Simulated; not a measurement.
ClO, charge +1, triplet, geometry from GFN2-xTB (a state made from the parent by changing its charge; the spin is typed, not shown lowest); PBE0/cc-pVDZ.

Input for the program:
Input:
```yaml
crystal:
  periodic: [false, false, false]
  atoms:
    - {symbol: Cl, position_ang: [-0.00000000, -0.00000000, -0.46314092]}
    - {symbol: O, position_ang: [0.00000000, 0.00000000, 0.98417445]}
basis:
  gaussian:
    orbitals: cc-pVDZ
hamiltonian:
  xc: pbe0
total_charge: 1
magnetization: {spin_polarized: true, initial_magnetization: 2}
```

The log (banner, timings and long lists left out):

```
Functional definition: PBE0
327 factors; integrals over basis functions are off by at most 1.5e-3 eV
mean field evaluation 1: about -14537.4038 eV, gradient 5.5e1 eV
mean field evaluation 2: about -14499.7173 eV, gradient 1.0e2 eV
mean field evaluation 4: about -14548.9642 eV, gradient 6.0e0 eV
mean field evaluation 8: about -14549.2361 eV, gradient 4.4e-1 eV
mean field evaluation 16: about -14549.2372 eV, gradient 6.2e-5 eV
mean field -14549.23715028 eV, -534.6746034456 hartree, gradient 3.9e-6 eV, S^2 2.008035; 0 other end points of the search recorded, 0 dependent functions left out
reference -14549.23716071 eV, -534.6746038291 hartree; 13, 11 occupied and 19, 21 virtual orbitals, 327 factors
Total energy: -14549.23716071 eV, -534.6746038291 hartree
```
